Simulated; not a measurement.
Species: Si12+. Configuration: 1s1.5 2p0.5 (fractional occupations, a model configuration). Calculated with a radial shooting solver on a logarithmic mesh with Libxc functionals: scalar-relativistic Kohn-Sham, B86b exchange with PBE correlation, spin-polarised, spherical densities, finite nucleus; open shells are filled with parallel spins first; Fermi nuclear charge, rms radius 3.1224 fm.

Normalised radial functions P(r) = r R(r), r in bohr:

```
   r/bohr * 1s down, o 2p up (the largest magnitude, 2.73, reaches the edge; | marks zero, & curves that meet)
 0.007604 o             *
  0.01014 o                  *
  0.01342 o                      *
  0.01775 |o                           *
  0.02368 |o                                  *
  0.03133 | o                                       *
  0.04179 |  o                                             *
  0.05529 |     o                                              *
  0.07316 |        o                                             *
  0.09758 |            o                                      *
   0.1291 |                 o                          *
   0.1722 |                       o        *
   0.2278 |                    *       o
   0.3015 |         *                     o
   0.4021 |  *                          o
    0.532 |*                    o
   0.7039 *            o
   0.9388 *    o
    1.242 *o
```

1s down: eigenvalue -2400.4 eV, 0 radial nodes, <r> = 0.109 bohr, 90 % of the charge inside 0.194 bohr. 2p up: eigenvalue -541.79 eV, 0 radial nodes, <r> = 0.387 bohr, 90 % of the charge inside 0.621 bohr.

Timing: the calculation behind this took 0.09 s of wall time on one thread (processor not recorded).
